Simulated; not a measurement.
Consider the cleavage of the Si–Sn bond: `[CH3][AlH][SnH2][SiH3]` + `[OH][Al]([OH])[Cl]` → `[OH][Al]([Cl])[O][SiH3]` + `[CH3][AlH][SnH3]`.

Gas-phase electronic energies from the program, PBE0-D4/def2-TZVP geometries. CCSD(T)/CBS adds triple-zeta CCSD(T) − MP2 to the extrapolated MP2 energy (def2 sets, frozen cores). This one scheme is used for every species. Functionals use def2-TZVPP. def2 core potentials past Kr. For Sn outer-core shells are correlated without core-valence functions, which leaves a few kJ/mol of doubt a bond. One conformer a species, not always the lowest.

```
  level  ΔE (kJ/mol)
 PBE-D4        -51.3
ωB97X-V        -75.9
```

What does CCSD(T)/CBS give? (Estimate.)

The calculation gave: -71.4 kJ/mol. The listed levels differ from it by 20.1, -4.5 kJ/mol.

Largest T1 diagnostic among the species: 0.013.

In def2-TZVPP, CCSD(T) changes the Hartree–Fock value by +29.3 kJ/mol (the triples alone add +4.2 kJ/mol) and MP2 changes it by +30.1 kJ/mol. From PBE to PBE0 (25 % exact exchange), in def2-TZVPP and without D4, ΔE moves by −8.1 kJ/mol.

CCSD(T)/CBS has its own doubt, a few kJ/mol and more with outer-core shells, so smaller differences from it don't rank the levels.

Wall-clock times of runs on species here: CCSD(T)/def2-TZVPP single point (4 runs), 4.6 s to 5.9 min each. They ran on 2 to 4 threads of Arm Neoverse V1 or Arm Neoverse V2 (where recorded), plus one NVIDIA H100 GPU for one of the runs. Some shared hosts and GPUs; development build.
